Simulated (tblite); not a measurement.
Species: C₆H₁₀O₂SSi.
Z-matrix (Å and degrees, GFN2-xTB geometry), rows numbered from 1:
```
O 
C   1  1.1943
O   2  1.3228  1  127.04
C   3  1.4195  2  116.83  1    -0.77
C   4  1.5086  3  116.48  2   141.84
C   4  1.4802  3  119.10  2    73.73
C   6  1.4807  4  138.92  5   131.20
C   6  1.4778  4  136.63  5  -130.09
S   8  1.8027  6  119.49  7  -108.51
Si  9  2.1434  8   98.45  6   -90.72
H   2  1.1039  1  124.47  3  -179.71
H   4  1.0849  3  112.27  2   -73.68
H   5  1.0799  4  117.99  6  -108.91
H   5  1.0801  4  117.27  6   108.36
H   7  1.0801  6  119.18  8  -106.71
H   7  1.0802  6  117.49  8   107.27
H   8  1.0821  6  118.80  7   107.24
H  10  1.4589  9  107.57  8   -57.05
H  10  1.4500  9  103.36  8  -177.68
H  10  1.4593  9  108.80  8    62.15
```

Calculated harmonic vibrations of the isolated species, GFN2-xTB (tblite), most abundant isotopes, no scaling. Against measured fundamentals such values can be off by several per cent, at times by over 20. Modes of hydrogen on silicon can be 10 to 20 % off. One conformer, not necessarily the lowest.

Harmonic wavenumbers (cm⁻¹): 28.5, 50.7, 60.6, 82.0, 107.9, 131.5, 169.4, 243.7, 280.1, 328.6, 394.9, 408.0, 496.0, 517.4, 540.7, 565.3, 665.4, 690.6, 737.4, 767.6, 769.4, 793.4, 818.1, 879.1, 935.0, 939.4, 950.0, 1005.4, 1028.8, 1050.2, 1064.1, 1068.7, 1079.8, 1112.7, 1116.6, 1146.9, 1187.8, 1224.2, 1279.3, 1351.0, 1409.4, 1426.4, 1607.6, 1790.4, 2291.5, 2307.2, 2386.3, 2823.2, 3016.7, 3037.4, 3079.6, 3081.9, 3094.9, 3095.2.

A = 1333, B = 724.8, C = 612.3 MHz; mass 174.017 u (most abundant isotopes); point group C1, symmetry number 1.

**Question.** Zero-point energy?

**Answer.** ½Σν̃ = 31257 cm⁻¹ = 373.92 kJ/mol.

**Question.** What is S at 298.15 K and 1 bar for an ideal gas of classical rigid rotors and harmonic oscillators?

**Answer.** Translation 173.20, rotation 128.34, vibration 165.89: S = 467.4 J/(mol K).

**Question.** And Cp and H(298.15 K) − H(0)?

**Answer.** Cp = 188.85 J/(mol K), of which vibrations give 155.59 (their classical limit is 54 R = 449.0); H(298.15 K) − H(0) = 34.21 kJ/mol without the zero-point energy, 24.29 from vibrations.

**Question.** How do the functions run with temperature in this model?

**Answer.** 
```json
{"T (K)": "50", "S (J/(mol K))": "268.8", "Cp (J/(mol K))": "68.9", "H − H(0) (kJ/mol)": "2.49", "G − H(0) (kJ/mol)": "-10.95", "ln q(vib)": "1.21"}
{"T (K)": "100", "S (J/(mol K))": "324.4", "Cp (J/(mol K))": "93.2", "H − H(0) (kJ/mol)": "6.57", "G − H(0) (kJ/mol)": "-25.87", "ln q(vib)": "3.21"}
{"T (K)": "373.15", "S (J/(mol K))": "513.7", "Cp (J/(mol K))": "224.6", "H − H(0) (kJ/mol)": "49.74", "G − H(0) (kJ/mol)": "-141.97", "ln q(vib)": "12.59"}
{"T (K)": "500", "S (J/(mol K))": "586.7", "Cp (J/(mol K))": "274.1", "H − H(0) (kJ/mol)": "81.51", "G − H(0) (kJ/mol)": "-211.83", "ln q(vib)": "16.62"}
{"T (K)": "750", "S (J/(mol K))": "711.3", "Cp (J/(mol K))": "339.3", "H − H(0) (kJ/mol)": "158.89", "G − H(0) (kJ/mol)": "-374.58", "ln q(vib)": "24.11"}
{"T (K)": "1000", "S (J/(mol K))": "814.8", "Cp (J/(mol K))": "379.7", "H − H(0) (kJ/mol)": "249.12", "G − H(0) (kJ/mol)": "-565.72", "ln q(vib)": "30.93"}
```

q(vib) and H(0) count from the zero-point level.

**Question.** Blend soft modes into free rotors: weight 1/[1 + (100 cm⁻¹/ν̃)⁴] for the oscillator and the rest for a rotor with moment μB/(μ + B), μ = h/(8π²ν), B = 10⁻⁴⁴ kg m². What vibrational entropy results?

**Answer.** 145.81 J/(mol K) in place of 165.89, which changes −T·S at 298.15 K by +5.99 kJ/mol.

**Question.** Which modes carry the vibrational entropy at 298.15 K?

**Answer.** 28.5 cm⁻¹: 24.82; 50.7 cm⁻¹: 20.04; 60.6 cm⁻¹: 18.57; 82.0 cm⁻¹: 16.08; 107.9 cm⁻¹: 13.83; 131.5 cm⁻¹: 12.23 J/(mol K); the other 48 give 60.32 together.

Hindered rotation and anharmonicity are outside this model. Other conformers, if any are populated, would add a mixing term that is left out. The structure is chiral; the term R ln 2 for an equal mix with its mirror image is left out.

Timing: the GFN2-xTB harmonic vibrations run behind this (20 atoms in its input) took 1 s on one thread of Arm Neoverse V1, with a peak memory of 0.17 GiB. The host was shared with other jobs, which can slow a run.
